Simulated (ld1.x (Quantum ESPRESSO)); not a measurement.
# An odd input for ld1.x (Quantum ESPRESSO) 7.5 (Ra)

Command:

```bash
ld1.x < Ra.in > Ra.out
```

Input:

```
&input
   title='Ra', zed=88., rel=1, dft='PBESOL', iswitch=3,
   config='[Rn] 6d0 7s2 7p0',
   nld=3, rlderiv=5.05, eminld=-5.0, emaxld=5.0, deld=0.02
 /
 &inputp
   pseudotype=3, lpaw=.true., tm=.true., lloc=-1, rcloc=3.25,
   nlcc=.true., new_core_ps=.true.,
   which_augfun='BESSEL', rmatch_augfun=1.95,
   file_pseudopw='Ra.UPF', file_wfcaegen='ae.wfc', file_wfcncgen='nc.wfc', file_beta='beta', file_chi='chi', file_wfcusgen='us.wfc'
 /
6
6S  1  0   2.00   0.00  3.00  3.30  0.0
7S  2  1   2.00   0.00  3.00  3.30  0.0
6P  2  1   6.00   0.00  2.70  2.95  0.0
7P  3  1   0.00   0.00  2.70  2.95  0.0
6D  3  2   0.00   0.00  4.05  4.65  0.0
6D  3  2   0.00   2.65  4.05  4.65  0.0
 &test
   configts(1)='6s2 6p6 6d0 7s2 7p0'
 /
```

Output:

```
Program LD1 v.7.5

 %%%%%%%%%%%%%%%%%%%%%%%%%%%%%%%%%%%%%%%%%%%%%%%%%%%%%%%%%%%%%%%%%%%%%%%%%%%%%%
     Error in routine read_psconfig (2):
     ps-label wrong?
 %%%%%%%%%%%%%%%%%%%%%%%%%%%%%%%%%%%%%%%%%%%%%%%%%%%%%%%%%%%%%%%%%%%%%%%%%%%%%%

     stopping ...
```

Question: This input was made by a single change from one that runs to its end. What was changed?

Answer: The change: angular momentum of 7S typed wrongly. The program refuses the input: "read_psconfig: ps-label wrong?".
